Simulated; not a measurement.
Computed with an electronic-structure code on PBE0-D4/def2-TZVP structures; ΔE is electronic, products minus reactants. CCSD(T)/CBS adds triple-zeta CCSD(T) − MP2 to the extrapolated MP2 energy (def2 sets, frozen cores). This one scheme is used for every species. Functionals use def2-TZVPP. B3LYP here is the variant with VWN-RPA as its local correlation; programs differ in this. Each species was taken in one conformer, which may not be the lowest.

Consider the hydrogenolysis of a B–C bond: `CB(F)C[SiH3]` + H₂ → `FBC[SiH3]` + CH₄.

| level | ΔE (kJ/mol) |
| --- | --- |
| B3LYP | -24.2 |
| MP2/def2-SVP | -15.5 |

Question: What does CCSD(T)/CBS give? (Estimate.)

Answer: The calculation gave: -13.8 kJ/mol. The listed levels differ from it by -10.4, -1.7 kJ/mol.

Largest T1 diagnostic among the species: 0.012.

At CCSD(T), def2-SVP lies −5.3 kJ/mol from the extrapolated value and def2-TZVPP −1.3 kJ/mol. Leaving LDA and LC-ωPBE aside and taking each functional with its dispersion term where it has one, the values, not all of them listed here, spread over 13.9 kJ/mol, from B2PLYP to revPBE-D4. LDA lies +10.6 kJ/mol from PBE without D4.

CCSD(T)/CBS has its own doubt, a few kJ/mol and more with outer-core shells, so smaller differences from it don't rank the levels.

Wall times of runs on species here (2 to 13 atoms): revPBE-D4/def2-TZVPP single point (4 runs), 0.1 to 2.6 s each; PBE0-D4/def2-TZVP vibrational analysis (4 runs), 0.15 s to 2.5 min each. They ran on 2 to 4 threads of Arm Neoverse V1 or Intel Xeon 6975P-C (where recorded). Some hosts were shared, and the program was a development build.
